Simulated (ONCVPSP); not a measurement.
# Am (Z = 95), ONCV: configuration errors across variants

* Element: Am (Z = 95)
* Generator: ONCVPSP 4.0.1
* Type: optimised norm-conserving Vanderbilt (ONCV)
* Functional: PBE
* Relativity: scalar-relativistic
* Frozen core: [Xe] 4f14 5d10
* Valence charge: 17
* Reference configuration: 5f7 6s2 6p6 7s1.5 (charge +0.5)
* Partial waves: 6s+7s: rc 2.45 bohr, ncon 4, nbas 7, qcut 5.5 1/bohr, 2 projectors; 6p: rc 1.65 bohr, ncon 3, nbas 7, qcut 4.6 1/bohr, 1 projector; d scattering state at 0.08 Ha: rc 2.25 bohr, ncon 4, nbas 7, qcut 4.2 1/bohr, 2 projectors, debl 3.8 Ha; 5f: rc 1.65 bohr, ncon 5, nbas 10, qcut 12.2 1/bohr, 2 projectors, debl 0.8 Ha
* Local potential: polynomial inside 1.15 bohr (lpopt 5, dvloc0 0 Ha)
* Core correction: Teter function, fcfact 1.75, rcfact 1.2

In the d channel the program set the typed energies aside and used 0.050, 3.850 Ha.

All-electron excitation energies from the reference (eV): (1) 5f7 6s2 6p6 7s2 -2.552; (2) 5f7 6s2 6p6 7s1 3.841; (3) 5f7 6s2 6p6 7s0 15.716.

2 further variants failed, have other tests or too few solved ones, and are left out.

A true bound ghost makes a file unfit for plane-wave use even where its test errors are small: the radial tests pick states by their node count and pass the ghost by.

Errors AE − PS in meV (a dash: test not solved or not reliable):

```tsv
change	(1)	(2)	(3)	bound ghosts	GHOST(+) flags above zero
base	+1.8	-3.0	-10	s, p	d
s: qcut 4.7; p: qcut 3.9; d: qcut 3.6; f: qcut 10.3	+1.8	-3.0	-10	s, p	d
all radii but the core radius scaled by about 0.80 (s 1.94, p 1.32, d 1.80, f 1.32 bohr); local potential polynomial inside 0.92 bohr (lpopt 5, dvloc0 0 Ha)	+1.7	-3.0	-11	s, p	s, d
s: nbas 8	+1.8	-3.0	-10	s, p	d
core correction Teter function, fcfact 4.3, rcfact 1.2	+1.8	-3.0	-10	s, p	d
f: nproj 3	+1.8	-3.0	-10.0	s, p	d
s: rc 3	+1.8	-3.0	-10	s, p	d
local potential polynomial inside 1.35 bohr (lpopt 2, dvloc0 0 Ha)	+1.8	-3.0	-10	none	s
local potential polynomial inside 1.15 bohr (lpopt 5, dvloc0 3 Ha)	+1.8	-3.0	-10	s, p	d
d: rc 2.66	+1.8	-3.0	-10	s, p	d
```

Problem. Give the same row for: core correction Teter function, fcfact 1.75, rcfact 1.88.

Solution. +1.0, -4.6, -37; bound ghosts: s, p; GHOST(+) flags above zero: d.

Run times: 11 timed runs behind this needed 5.5 to 6.3 s of wall time each (median 5.6 s), on one thread (processor not recorded).
